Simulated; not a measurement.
The numbers below are computed, except where a source is named.
Ionisation ladder of neptunium, from Np88+ to Np92+. Each ion is in the ground configuration listed by NIST, and IE = E(next ion) - E(this ion), with E = 0 for the bare nucleus. Code: a radial shooting solver on a logarithmic mesh with Libxc functionals. Model: scalar-relativistic Kohn-Sham, BLYP, spin-polarised, spherical densities, finite nucleus; open shells are filled with parallel spins first (spin-orbit coupling, left out, can overturn this in heavy ions); Fermi nuclear charge, rms radius 5.7436 fm.

species  configuration  E (hartree)  IE, Delta-SCF (eV)  -e(HOMO) (eV)   HOMO  <r> HOMO (bohr)  IE, NIST (eV)    kind  error (eV)
Np88+     [He] 2s2 2p1  -13431.8263               29281          29075  2p up           0.0505          32500  theory     -3218.9
Np89+         [He] 2s2  -12355.7645               33362          33193     2s           0.0545          33300  theory       +62.4
Np90+         [He] 2s1  -11129.7205               33824          33649  2s up           0.0543          33722  theory      +102.1
Np91+             [He]   -9886.6987              133536         132821     1s           0.0134         132911  theory      +624.8
Np92+              1s1   -4979.3502              135495         134774  1s up           0.0133         135202  theory      +293.0

Reference values: NIST Atomic Spectra Database (exp. = measured, semi-emp. = semi-empirical, theory = theoretical value adopted there). Errors are taken from the NIST values before rounding. The ionisation energy per charge of the ion left behind rises most, in proportion, at Np91+ ([He]), from 371.70 to 1451.5 eV. Open shells are spherical and high-spin; term and fine-structure splittings are not resolved. Spin-orbit splitting is averaged out at the scalar-relativistic level.

Cost: 5 timed runs behind this took 0.03 to 0.08 s of wall time each (median 0.06 s), on one thread (processor not recorded).
